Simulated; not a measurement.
H, 1 electrons, occupied as 1s1.

All-electron calculation, scalar-relativistic Kohn-Sham, LDA (Slater exchange, Perdew-Zunger correlation), spin-unpolarised, spherical densities, point nucleus; without spin polarisation the odd electron is poorly described. Program: a radial shooting solver on a logarithmic mesh with Libxc functionals.

Energy parts (Ry):
total: -0.89180
kinetic: 0.84969
electron-nucleus: -1.84163
Hartree: 0.56557
exchange-correlation: -0.46543

Orbitals (lengths in bohr, moments of r in powers of bohr):
orbital  occ.  eigenvalue (Ry)    <r>  <r^4>  <r^2>   <1/r>
1s          1         -0.46733  1.673  39.13  3.816  0.9208

The highest occupied level is 1s at -6.358 eV. Summed over all electrons, <r^2> = 3.816 bohr^2, which gives a Langevin (diamagnetic) susceptibility term of -3.02 x 10^-6 cm^3/mol. The density falls to 0.001 e/bohr^3 at r = 3.03 bohr.

Run time: the run behind this took 0.04 s of wall time on one thread (processor not recorded).
